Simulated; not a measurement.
Consider the formal exchange of groups at a B–C bond: `CCB(O)O` + `C[O][Zn][F]` → `OB(O)[O][Zn][F]` + `CCC`.

Gas-phase electronic energies from the program, PBE0-D4/def2-TZVP geometries. CCSD(T)/CBS is the MP2 limit (def2-TZVPP, def2-QZVPP) plus CCSD(T) − MP2 in def2-TZVPP, frozen cores. DFT in def2-TZVPP. HSE06 is defined as in plane-wave codes. Scalar relativity is left out up to krypton. Each species was taken in one conformer, which may not be the lowest.

`CCB(O)O`:

Cartesian coordinates in Å:
```
C 0.472 -1.041 -1.018
C -0.534 -0.592 0.035
B -0.253 0.807 0.701
O 0.821 1.598 0.388
O -1.119 1.272 1.645
H 0.219 -2.017 -1.438
H 0.520 -0.339 -1.857
H 1.481 -1.130 -0.601
H -0.600 -1.336 0.837
H -1.543 -0.562 -0.393
H 1.388 1.210 -0.282
H -0.853 2.131 1.984
```

`C[O][Zn][F]`:

Cartesian coordinates in Å:
```
C 0.868 -0.029 0.611
O 0.343 0.246 -0.662
Zn -1.344 0.096 -1.126
F -2.979 -0.010 -1.711
H 0.442 0.612 1.393
H 0.724 -1.074 0.913
H 1.946 0.160 0.582
```

`OB(O)[O][Zn][F]`:

```xyz
8

O    -1.916    0.473    0.477
B    -0.598    0.228    0.210
O    -0.148   -0.816   -0.604
O     0.360    1.011    0.740
Zn    1.995    0.496    0.247
F     3.651    0.126   -0.138
H    -2.541   -0.124    0.065
H    -0.802   -1.395   -0.997
```

`CCC`:

Z-matrix (Å, degrees):
```
C
C 1 1.519
H 1 1.094 2 111.1
H 1 1.094 2 111.1 3 119.5
H 1 1.093 2 111.7 3 -120.3
C 2 1.519 1 112.7 3 -59.7
H 2 1.095 1 109.5 3 178.2
H 2 1.095 1 109.5 3 62.4
H 6 1.094 2 111.0 1 59.7
H 6 1.093 2 111.7 1 -180.0
H 6 1.094 2 111.1 1 -59.7
```

| level | ΔE (kcal/mol) |
| --- | --- |
| r2SCAN0-D4 | -46.1 |
| HSE06-D4 | -43.8 |
| PBE0 | -43.7 |
| BHLYP | -45.9 |
| CAM-B3LYP | -44.2 |
| MP2/def2-TZVPP | -46.8 |
| CCSD/def2-TZVPP | -46.4 |
| SCS-MP2/def2-QZVPP | -46.1 |

Question: What does CCSD(T)/CBS give? (Best estimate.)

Answer: Computed: -45.6 kcal/mol. The listed levels differ from it by -0.5, 1.8, 1.9, -0.3, 1.4, -1.2, -0.8, -0.5 kcal/mol.

Largest T1 diagnostic among the species: 0.017.

From BLYP to BHLYP (50 % exact exchange), in def2-TZVPP and without D4, ΔE moves by −4.8 kcal/mol. Leaving LDA and LC-ωPBE aside and taking each functional with its dispersion term where it has one, the values, not all of them listed here, spread over 4.7 kcal/mol, from PBE-QIDH to revPBE-D4. LDA lies −1.3 kcal/mol from PBE without D4.

Wall-clock times of runs on species here (7 to 12 atoms): revPBE-D4/def2-TZVPP single point (4 runs), 2 to 23 s each; PBE0-D4/def2-TZVPP single point (4 runs), 2.3 to 9.6 s each; LC-wPBE/def2-TZVPP single point (3 runs), 2.8 to 35 s each; MP2/def2-QZVPP single point (2 runs), 22 to 38 s each; PBE0-D4/def2-TZVP relaxation (4 runs), 12 s to 6.3 min each; PBE0-D4/def2-TZVP vibrational analysis (3 runs), 1.7 to 4.5 min each. They ran on 2 to 4 threads of Arm Neoverse V2 or Intel Xeon at 2.5 GHz (where recorded). Some hosts were shared with other jobs. The program was a development build.
